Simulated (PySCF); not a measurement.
PBE against PBE0 for molecules with a metal or metalloid centre: HOMO–LUMO gap of the Kohn–Sham levels.

Values in eV, from PySCF. Where two bases are given, the first is that of PBE. PBE0 is a level with its own limits.

| system | basis | PBE | PBE0 | PBE − PBE0 |
|---|---|---|---|---|
| B(CCH)(H)(OH) singlet | def2-TZVP | 4.64 | 6.83 | -2.19 |
| Se(SiH3)(OSiH3) singlet | def2-TZVP | 2.91 | 5.06 | -2.16 |
| Sn(F)3(Me) singlet | def2-TZVP | 5.64 | 8.19 | -2.55 |
| [CH3][Ge]([CH3])([CH3])[S][SiH2]N singlet | def2-SVP | 5.40 | 7.54 | -2.14 |
| Ge(H)(Br)(OH)2 singlet | def2-TZVP | 5.82 | 8.19 | -2.36 |
| Be(NH2)(OSiH3) singlet | def2-TZVP | 4.72 | 6.82 | -2.10 |
| [OH][Al]([OH])/[CH]=C/[Si](O)(O)O singlet | def2-TZVP | 4.38 | 6.60 | -2.22 |
| Zn(F)(OSiH3) singlet | def2-TZVP | 4.50 | 6.90 | -2.40 |
| Al(H)(F)(Vi) singlet | def2-TZVP | 4.72 | 6.91 | -2.18 |
| F[SiH](F)/C=[CH]/[GeH3] singlet | def2-TZVP | 4.97 | 7.10 | -2.13 |
| Te(Cl)(OH) singlet | def2-TZVP | 2.18 | 4.13 | -1.95 |
| bis(trichlorosilyl)methane singlet | def2-TZVP | 6.51 | 8.89 | -2.38 |
| OB(O)C#C[SiH3] singlet | def2-TZVP | 5.01 | 7.12 | -2.11 |
| Sn(F)2(Cl)(Me) singlet | def2-TZVP | 5.02 | 7.42 | -2.40 |
| Ga(OMe)(SMe)2 singlet | def2-TZVP | 3.83 | 5.94 | -2.10 |
| B(Cl)2(OSiH3) singlet | def2-TZVP | 5.97 | 8.42 | -2.45 |
| In(CF3)2(H) singlet | def2-TZVP | 3.66 | 5.78 | -2.12 |
| Al(H)3(py) singlet | def2-TZVP | 2.96 | 5.08 | -2.11 |
| In(F)2(Cl)(OH2) singlet | def2-TZVP | 4.53 | 6.94 | -2.40 |
| CO[Si](C)(OC)B(O)O singlet | def2-SVP | 4.88 | 7.24 | -2.36 |
| Ga(H)2(NHiPr) singlet | def2-TZVP | 4.13 | 6.10 | -1.97 |
| Si(CCH)2(F)2 singlet | def2-TZVP | 5.31 | 7.45 | -2.14 |
| B(F)3(OH2) singlet | def2-TZVP | 7.45 | 10.55 | -3.10 |
| Al(F)2(Ph) singlet | def2-TZVP | 4.51 | 6.30 | -1.79 |

Question: What do these rows say about the size and sign of the difference from PBE0?

Answer: The mean difference from PBE0 is -2.24 eV (median -2.17) and the mean absolute one 2.24 eV (median 2.17); PBE lies above in 0 and below in 24 of 24 cases. It is closest for Al(F)2(Ph) singlet (-1.79), Te(Cl)(OH) singlet (-1.95), Ga(H)2(NHiPr) singlet (-1.97) and furthest off for B(F)3(OH2) singlet (-3.10), Sn(F)3(Me) singlet (-2.55), B(Cl)2(OSiH3) singlet (-2.45).
